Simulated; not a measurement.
A set of 12 reactions (isomerisation), with CCSD(T)/CBS values in kJ/mol:

| reaction | ΔE |
| --- | --- |
| `B[SiH](C)OC` → `COB(C)[SiH3]` | -69.5 |
| `B[SiH](C)OC` → `BC(O)[SiH2]C` | 60.9 |
| `CC(O)([SiH3])Cl` → `CC(Cl)[SiH2]O` | -168.7 |
| `F[SiH](Cl)[SiH2]Cl` → `F[SiH2][SiH](Cl)Cl` | 7.8 |
| `C=C[SiH](C)F` → `C=C([SiH3])CF` | 265.8 |
| `[OH][Ge]1([SH])[CH2][O]1` → `OC(=S)[O][GeH3]` | 9.0 |
| `NCS[SiH2]O` → `CO[SiH](N)S` | -91.7 |
| `NCC1O[SiH2]1` → `OC1C[SiH2]N1` | -67.0 |
| `NC1C=CC1` → `CC=C=CN` | 7.2 |
| `BS[SiH2]OC` → `BO[SiH2]SC` | -85.3 |
| `NCS[SiH2]O` → `OCN[SiH2]S` | 57.2 |
| `C[SiH2]C(=O)[SiH3]` → `C=C[SiH2]O[SiH3]` | -247.3 |

Calculated with an electronic-structure code (gas phase, PBE0-D4/def2-TZVP geometries, no zero-point term in ΔE). CCSD(T)/CBS adds triple-zeta CCSD(T) − MP2 to the extrapolated MP2 energy (def2 sets, frozen cores). Functionals use def2-TZVPP. B3LYP here is the variant with VWN-RPA as its local correlation; programs differ in this. For Ge outer-core shells are correlated without core-valence functions, which leaves a few kJ/mol of doubt a bond. Scalar relativity is left out up to krypton. One conformer a species, not always the lowest.

(1) Give the mean, mean absolute and largest difference (level minus CCSD(T)/CBS, kJ/mol) for: PBE-D4, B3LYP-D4, ωB97X-V, B2PLYP, r2SCAN, B3LYP, HF/def2-TZVPP, MP2/def2-TZVPP, SCS-MP2/def2-TZVPP, CCSD/def2-TZVPP, CCSD(T)/def2-TZVPP, MP2/def2-QZVPP, SCS-MP2/def2-QZVPP, MP2/CBS(def2). (Estimate.)

The largest T1 diagnostic in the set is 0.015, for `OC(=S)[O][GeH3]` (customary mark 0.02).

CCSD(T)/CBS is a level of theory with its own doubt, and the functionals carry their triple-zeta basis error, so these figures describe this set and don't rank the functionals.

Answers

(1) The calculation gave: 
| level | mean | mean absolute | largest |
| --- | --- | --- | --- |
| PBE-D4 | 0.8 | 16.0 | 50.5 |
| B3LYP-D4 | -3.8 | 8.2 | -26.1 |
| ωB97X-V | -1.0 | 6.5 | -18.3 |
| B2PLYP | -2.2 | 4.9 | -18.1 |
| r2SCAN | -1.2 | 8.9 | 20.2 |
| B3LYP | -3.1 | 8.8 | -31.6 |
| HF/def2-TZVPP | -7.3 | 15.7 | -49.7 |
| MP2/def2-TZVPP | -0.2 | 2.4 | 6.3 |
| SCS-MP2/def2-TZVPP | -0.3 | 2.3 | 4.9 |
| CCSD/def2-TZVPP | -1.7 | 3.2 | -8.9 |
| CCSD(T)/def2-TZVPP | -1.0 | 3.1 | -7.3 |
| MP2/def2-QZVPP | 0.4 | 4.3 | -9.2 |
| SCS-MP2/def2-QZVPP | 0.2 | 3.3 | -9.1 |
| MP2/CBS(def2) | 0.8 | 5.4 | 10.7 |

Wall times of runs on species here (8 to 14 atoms): PBE-D4/def2-TZVPP single point (22 runs), 1.1 to 5.5 s each; PBE0-D4/def2-TZVPP single point (22 runs), 1.2 to 7 s each; wB97X-V/def2-TZVPP single point (22 runs), 2.8 to 16 s each; MP2/def2-QZVPP single point (22 runs), 8 to 52 s each; PBE0-D4/def2-TZVP vibrational analysis (16 runs), 67 s to 5.7 min each; CCSD(T)/def2-TZVPP single point (22 runs), 46 s to 5.4 min each. They ran on 4 threads of various AMD EPYC, Arm Neoverse and Intel Xeon processors (where recorded). Some hosts were shared, so the times are rough. The program was a development build.
